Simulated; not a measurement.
The numbers below are computed, except where a source is named.
Question: These are the eigenvalues of the occupied orbitals of an atom or ion with whole-number occupations (eV). Level of theory: scalar-relativistic Kohn-Sham, BLYP, spin-polarised, spherical densities, finite nucleus; Fermi nuclear charge, rms radius of each element as measured or else 0.836 A^(1/3) + 0.57 fm (a radial shooting solver on a logarithmic mesh with Libxc functionals).

| orbital | eigenvalue |
|---|---|
| 1s down | -170198.8 |
| 1s up | -170198.8 |
| 2s up | -34146.30 |
| 2s down | -34146.24 |
| 2p up | -26540.28 |
| 2p down | -26540.20 |
| 3s up | -9271.656 |
| 3s down | -9269.969 |
| 3p up | -7226.942 |
| 3p down | -7225.088 |
| 3d up | -5860.023 |
| 3d down | -5858.525 |
| 4s up | -2806.431 |
| 4s down | -2805.365 |
| 4p up | -2142.201 |
| 4p down | -2141.322 |
| 4d up | -1621.221 |
| 4d down | -1620.210 |
| 4f up | -1120.515 |
| 4f down | -1118.903 |
| 5s up | -925.8012 |
| 5s down | -921.0664 |
| 5p up | -704.0107 |
| 5p down | -698.2761 |
| 5d up | -513.3532 |
| 5d down | -507.2997 |
| 6s up | -370.4161 |
| 6s down | -366.5078 |
| 5f up | -332.3762 |
| 6p up | -297.1973 |
| 6p down | -294.5027 |

Which element is it, and in what charge state? The configuration may be excited. Open shells, if any, are filled with parallel spins first.

Answer: Z = 107, bohrium, charge +15: Bh15+ in [Rn] 5f6. The list shows which subshells hold electrons but not how many an open one holds; the 1s level, -6254.7 hartree, gives Z - s = 111.8 by -(Z - s)^2/2, which with screening and relativity narrows Z to a few neighbours, and the depths of the outer levels then fix element, charge and occupations together.

Cost: the run behind this took 0.35 s (wall time) on one thread (processor not recorded).
